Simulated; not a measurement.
Reactions of CdF2, SMILES `[F][Cd][F]`.

Program: an electronic-structure code. Geometries: PBE0-D4/def2-TZVP. ΔE: electronic, gas phase. CBS: MP2 limit from def2 TZ/QZ plus the TZ coupled-cluster correction, frozen cores. This one scheme is used for every species. Functionals use def2-TZVPP. B3LYP here is the variant with VWN-RPA as its local correlation; programs differ in this. def2 core potentials past Kr. For Cd, Se outer-core shells are correlated without core-valence functions, which leaves a few kJ/mol of doubt a bond. Scalar relativity is left out up to krypton. One conformer a species, not always the lowest.

| reaction | CCSD(T)/CBS(def2) (kcal/mol) |
| --- | --- |
| `[F][Cd][F]` + H₂S → `[F][Cd][SH]` + H–F | -16.8 |
| `[F][Cd][F]` + `CC[BH][AlH2]` → `C[CH2][Cd][F]` + `F[BH][AlH2]` | ? |
| `[F][Cd][F]` + `C[SiH](S)[SeH]` → `[F][Cd][SH]` + `C[SiH](F)[SeH]` | -35.1 |
| `[F][Cd][F]` + `FC(F)=CCl` → `[F][Cd][Cl]` + `FC=C(F)F` | -12.8 |

Question: Fill in the missing values. (Best estimate.)

Answer: The calculation gave: `[F][Cd][F]` + `CC[BH][AlH2]` → `C[CH2][Cd][F]` + `F[BH][AlH2]`: -21.8 kcal/mol.

Largest T1 diagnostic: 0.018, for `[F][Cd][F]`.

Wall times of runs on species here (2 to 12 atoms): PBE0-D4/def2-TZVPP single point (12 runs), 0.15 to 4.2 s each; PBE0-D4/def2-TZVP vibrational analysis (11 runs), 1.2 s to 3.8 min each. They ran on 2 to 4 threads of various AMD EPYC, Arm Neoverse and Intel Xeon processors (where recorded). Some hosts were shared, and the program was a development build.
